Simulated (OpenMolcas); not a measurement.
**How basis sets differ on C2H4AlCl (SMILES C=[CH][AlH][Cl])**

The species is C2H4AlCl (8 atoms), meant as a singlet with charge 0. SMILES: `C=[CH][AlH][Cl]`. The shape is that of a PBE0-D4/def2-TZVP optimisation. This is one conformer, not always the lowest.

```xyz
8

C    -0.3605    1.3038   -0.3106
C     0.4556    0.4789    0.3503
Al    0.2796   -1.4373    0.2127
Cl   -1.2642   -2.1561   -1.0229
H    -1.1562    0.9303   -0.9510
H    -0.2768    2.3870   -0.2466
H     1.2268    0.9360    0.9708
H     1.1878   -2.4998    0.9416
```

Each level gives the dipole moment (D). The values are calculated.

```csv
level,kind,program,value (D),CPU time
HF/ANO-RCC-MB (DKH2),Hartree–Fock,OpenMolcas,2.64,2.2 s
HF/ANO-S-MB,Hartree–Fock,OpenMolcas,2.14,2.3 s
HF/STO-3G,Hartree–Fock,OpenMolcas,3.07,3 s
HF/3-21G,Hartree–Fock,OpenMolcas,3.06,3.4 s
HF/def2-SVP,Hartree–Fock,OpenMolcas,1.91,9.4 s
```

The values span 1.91 to 3.07 D. Magnitudes only. Sets without polarisation functions give poor dipoles. CPU times are rough (shared hosts, several kinds of processor and program).

Hardware used for the timed runs behind this: one thread of various Intel Xeon processors. The machines were shared with other jobs.
